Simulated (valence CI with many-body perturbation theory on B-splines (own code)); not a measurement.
Rf⁴⁰⁺: electric-dipole lines

Calculated by valence CI with perturbative core correlation (CI+MBPT): four valence electrons over a frozen Dirac-Fock core [Kr] 4d10 4f14, a basis of 11 s, 11 p, 10 d, 8 f, 5 g, 2 h functions for each j, with the one-electron correlation potential Σ1 (screened to all orders), the two-electron term Σ2, the three-electron term Σ3, Breit, model QED; selected single and double excitations, second order for the rest, scaled by the run's own slope (own B-spline code, finite nucleus).

The last digits are not significant, and no measured levels were compared; by estimate large intervals hold to a few tenths of a per cent, small ones and those within an open d or f shell to about a per cent. The list stops below the first excitations out of the core. The start configuration was taken from a lighter ion of the sequence.

Lines 1 to 5 of 5 in falling wavelength, among levels below 2392100 cm⁻¹, chosen from the strongest by gf and those to the six lowest levels. Wavelengths and rates use the calculated energies. Electric multipoles are in the length gauge, E1 and E2 with the static RPA response of the core. Weak lines are less certain than strong ones. Lines between different terms over intervals too small for the method are left out, as are lines whose strength nearly cancels.

Levels are named by their leading jj configuration (3d3/2^4 stands for four electrons in 3d with j = 3/2), which in mixed levels can hold well under half, so a name can repeat and another be missing.

```
λ vac (nm)                   Upper                   Lower   A (s⁻¹)  log gf  Branch %
     13.76  (5s 5p1/2^2 5p3/2) J=2  (5s^2 5p1/2 5p3/2) J=2  1.72e+10   -0.61      47.8
     13.30  (5s 5p1/2^2 5p3/2) J=2  (5s^2 5p1/2 5p3/2) J=1  1.88e+10   -0.60      52.2
     12.31  (5s 5p1/2^2 5p3/2) J=1  (5s^2 5p1/2 5p3/2) J=2  5.17e+10   -0.45       4.2
     11.94  (5s 5p1/2^2 5p3/2) J=1  (5s^2 5p1/2 5p3/2) J=1  1.41e+10   -1.04       1.1
     4.720  (5s 5p1/2^2 5p3/2) J=1      (5s^2 5p1/2^2) J=0  1.18e+12    0.07      94.7
```

(1) How does gf follow from A for the line at 4.720 nm?

## Answers

(1) gf = 1.4992 × (2J+1)_upper × A / σ², with σ = 2118739 cm⁻¹ and 2J+1 = 3: gf = 1.18.

The run behind this took 98 s (wall time) on one thread of Arm Neoverse V1. The host was shared with other jobs, which can slow a run.
